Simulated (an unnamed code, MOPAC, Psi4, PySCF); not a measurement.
Complex: HF (SMILES F) (first 2 atoms) with H4OSi (SMILES O[SiH3]); geometry from B3LYP-D3(BJ)/def2-TZVP, rigid monomers moved along the line of their centres of mass till H2···O3 is 2.35 Å.
(charge 0, multiplicity 1):
```csv
atom,x (Å),y (Å),z (Å)
F,1.0115,-1.0279,0.1895
H,0.8410,-0.8343,1.0964
O,0.2519,-0.2281,3.2910
Si,-0.9512,0.7950,3.8385
H,0.8047,-0.6852,3.9307
H,-1.9221,0.0469,4.6678
H,-1.5877,1.3192,2.6189
H,-0.3651,1.8872,4.6470
```

Counterpoise-corrected where a basis set is named; no monomer relaxation. Rows marked so take none.

Cores are frozen in the correlated methods. CBS(a, b) extrapolates the correlation energy as X⁻³ and adds the Hartree–Fock energy of set b. Rows in 6-31G* carry no dispersion term and start afresh at each structure (6-31G* with six Cartesian d functions). MP2/6-31G* freezes PySCF's default core. The state reached by PM7 isn't checked; PM7 holds dispersion and hydrogen-bond terms.

Run with the unnamed code with Gaussian orbitals; MOPAC for PM7 (differences of heats of formation); Psi4 for SAPT; PySCF for 6-31G* rows. Values without a source in brackets are computed.

```
level                                                                 interaction energy (kcal/mol)
--------------------------------------------------------------------  -----------------------------
PM7                                                                                           -3.31
HF/6-31G* (no counterpoise)                                                                   -6.07
BP86/6-31G* (no counterpoise)                                                                 -5.38
wB97M-V/def2-TZVPPD                                                                           -5.08
MP2/6-31G* (no counterpoise)                                                                  -6.53
MP2/CBS(aug-cc-pV(D+d)Z, aug-cc-pV(T+d)Z)                                                     -5.06
SCS-MP2/aug-cc-pV(T+d)Z                                                                           …
MP2/CBS(aug-cc-pV(D+d)Z, aug-cc-pV(T+d)Z) + ΔCCSD(T)/aug-cc-pV(D+d)Z                          -5.08
SAPT0/jun-cc-pV(D+d)Z                                                                         -6.07
```

Q: Complete the blanks.

A: 
- SCS-MP2/aug-cc-pV(T+d)Z, interaction energy (kcal/mol): -4.83
